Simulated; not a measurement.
C2H6Al, SMILES `[CH3][Al-][CH3]` (charge -1, multiplicity 3).

Z-matrix (Å, degrees):
```
Al
C 1 2.0254
H 2 1.0955 1 111.20
H 2 1.0974 3 107.44 1 122.08
H 2 1.0974 3 107.43 4 115.84
C 1 2.0254 2 115.49 3 179.94
H 6 1.0955 1 111.20 2 179.86
H 6 1.0974 7 107.44 1 -122.09
H 6 1.0974 7 107.44 8 -115.84
```
Charge -1, spin multiplicity 3.

Q: Give the CASSCF energy and the corrected energy, with no orbitals frozen, for SC-NEVPT2@CASSCF(2e,2o)/aug-cc-pVTZ // PBE0-D3(BJ)/def2-TZVPD.

A: 
```yaml
CASSCF energy: -321.1445 Ha
corrected_energy: -321.5855 Ha
```
